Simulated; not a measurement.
Reactions of CH6ClFO2Si2 (`O[SiH](F)C[SiH](O)Cl`).

Calculated with an electronic-structure code (gas phase, PBE0-D4/def2-TZVP geometries, no zero-point term in ΔE). CCSD(T)/CBS is the MP2 limit (def2-TZVPP, def2-QZVPP) plus CCSD(T) − MP2 in def2-TZVPP, frozen cores. This one scheme is used for every species. Functionals use def2-TZVPP. For Ge, Mg, Se outer-core shells are correlated without core-valence functions, which leaves a few kJ/mol of doubt a bond. Scalar relativity is left out up to krypton. Each species was taken in one conformer, which may not be the lowest.

| reaction | PBE-D4 (kJ/mol) | ωB97X-V (kJ/mol) | B2PLYP (kJ/mol) | MP2/CBS(def2) (kJ/mol) | CCSD(T)/CBS(def2) (kJ/mol) |
| --- | --- | --- | --- | --- | --- |
| `O[Si@H](Cl)C[Si@@H](O)F` + H₂O → `O[SiH](O)F` + `C[SiH](O)Cl` | -87 | -97 | -108 | -95 | -95 |
| `O[Si@H](Cl)C[Si@@H](O)F` + `C[N]([GeH3])[SiH2]O` → `C[N]([GeH3])[SiH](O)F` + `O[SiH2]C[SiH](O)Cl` | -11 | -12 | -11 | -12 | -12 |
| `O[Si@H](Cl)C[Si@@H](O)F` + CH₃OH → `CO[SiH](O)F` + `C[SiH](O)Cl` | -87 | -97 | -106 | -99 | -98 |
| `O[Si@H](Cl)C[Si@@H](O)F` + `C[SiH2][GeH2][OH]` → `C[SiH2][SiH](O)F` + `[OH][GeH2][CH2][SiH](O)Cl` | 32 | 33 | 33 | 32 | 31 |
| `O[Si@H](Cl)C[Si@@H](O)F` + `C[S][Mg][OH]` → `O[SiH](O)C[SiH](O)Cl` + `C[S][Mg][F]` | -39 | -32 | -29 | -29 | -29 |
| `O[Si@H](Cl)C[Si@@H](O)F` + H₂Se → `O[SiH](F)[SeH]` + `C[SiH](O)Cl` | -46 | -41 | -48 | -49 | -45 |
| `O[Si@H](Cl)C[Si@@H](O)F` + `C[SiH2]O` → `C[Si@@H](O)[Si@H](O)Cl` + `C[SiH](O)F` | 22 | 36 | 35 | 43 | 38 |
| `O[Si@H](Cl)C[Si@@H](O)F` + `[SiH3][O][Ge][Cl]` → `O[Si@H](Cl)C[Si@H](O)Cl` + `[F][Ge][O][SiH3]` | 46 | 45 | 51 | 50 | 52 |
| `O[Si@H](Cl)C[Si@@H](O)F` + `O[SiH](O)S` → `O[SiH](O)S[SiH](O)F` + `C[SiH](O)Cl` | -64 | -58 | -60 | -64 | -59 |
| `O[Si@H](Cl)C[Si@@H](O)F` + CH₃OH → `CO[SiH](O)Cl` + `C[SiH](O)F` | -84 | -94 | -103 | -95 | -94 |

Largest T1 diagnostic: 0.015, for `[F][Ge][O][SiH3]`.

Wall times of runs on species here (3 to 14 atoms): PBE-D4/def2-TZVPP single point (26 runs), 0.25 to 11 s each on 2 to 4 threads, plus one NVIDIA H100 GPU for 9 of the runs; PBE0-D4/def2-TZVP vibrational analysis (16 runs), 0.8 s to 5.6 min each on 2 to 4 threads. They ran on various AMD EPYC, Arm Neoverse and Intel Xeon processors (where recorded). Some hosts and some GPUs were shared with other jobs. The program was a development build.
